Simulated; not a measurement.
Results of a calculation; reference values are marked as such.
Q: Coulomb parameter of the 3d shell of the zinc ion Zn2+ in the model configuration [Ar] 3d9 4s1, as a second difference U = [E(n + 0.25) + E(n - 0.25) - 2 E(n)] / (0.25)^2 with all orbitals relaxed. "Bare": the charge of the atom changes with n. "Screened": the 4s shell takes up the change at fixed total charge, which measures U(3d,3d) + U(4s,4s) - 2 U(3d,4s). Level of theory: scalar-relativistic Kohn-Sham, PBE, spin-unpolarised, spherical densities, point nucleus (a radial shooting solver on a logarithmic mesh with Libxc functionals). Estimate both.

A: U(bare) = 19.775 eV, U(screened by 4s) = 5.179 eV, against the Slater integral F0(3d,3d) = 30.392 eV with frozen orbitals.

Time and hardware: 5 timed runs behind this needed 0.12 s of wall time each, on one thread of Arm Neoverse N1. The hosts were shared with other jobs, which can slow a run.
